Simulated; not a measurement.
`[Br][Zn][Br]` + H₂ → `[ZnH][Br]` + HBr  (hydrogenolysis of a Zn–Br bond)

Calculated with an electronic-structure code (gas phase, PBE0-D4/def2-TZVP geometries, no zero-point term in ΔE). CCSD(T)/CBS adds triple-zeta CCSD(T) − MP2 to the extrapolated MP2 energy (def2 sets, frozen cores). This one scheme is used for every species. DFT in def2-TZVPP. B3LYP here is the variant with VWN-RPA as its local correlation; programs differ in this. For Br outer-core shells are correlated without core-valence functions, which leaves a few kJ/mol of doubt a bond. Scalar relativity is left out up to krypton.

```csv
level,ΔE (kcal/mol),difference from CCSD(T)/CBS
LDA (SPW92),23.5,-7.0
B97M-V,24.5,-6.0
B3LYP-D4,27.1,-3.4
PBE-QIDH,28.8,-1.7
B3LYP,26.1,-4.4
r2SCAN0,28.8,-1.7
CAM-B3LYP,25.6,-4.9
LC-ωPBE,26.2,-4.3
HF/def2-QZVPP,31.3,0.8
MP2/def2-QZVPP,31.0,0.5
CCSD(T)/CBS,30.5,0
```

Largest T1 diagnostic among the species: 0.012.

The D4 term adds +1.1 kcal/mol with B3LYP and +0.6 kcal/mol with PBE0; it sums over pairs of atoms, weighted by their polarisabilities, and B3LYP, whose exchange is more repulsive, gets the larger term. From PBE to PBE0 (25 % exact exchange), in def2-TZVPP and without D4, ΔE moves by +1.7 kcal/mol. At CCSD(T), def2-SVP lies −2.9 kcal/mol from the extrapolated value and def2-TZVPP −3.7 kcal/mol.

Wall-clock times of runs on species here (2 to 3 atoms): CCSD(T)/def2-SVP single point (2 runs), 0.1 to 0.45 s each; B3LYP-D4/def2-TZVPP single point (4 runs), 0.1 to 4.5 s each; B97M-V/def2-TZVPP single point (4 runs), 0.15 to 6 s each; PBE0-D4/def2-TZVP relaxation (4 runs), 0.15 to 16 s each. They ran on 2 threads of AMD EPYC 7R13 (where recorded). Some hosts were shared with other jobs. The program was a development build.
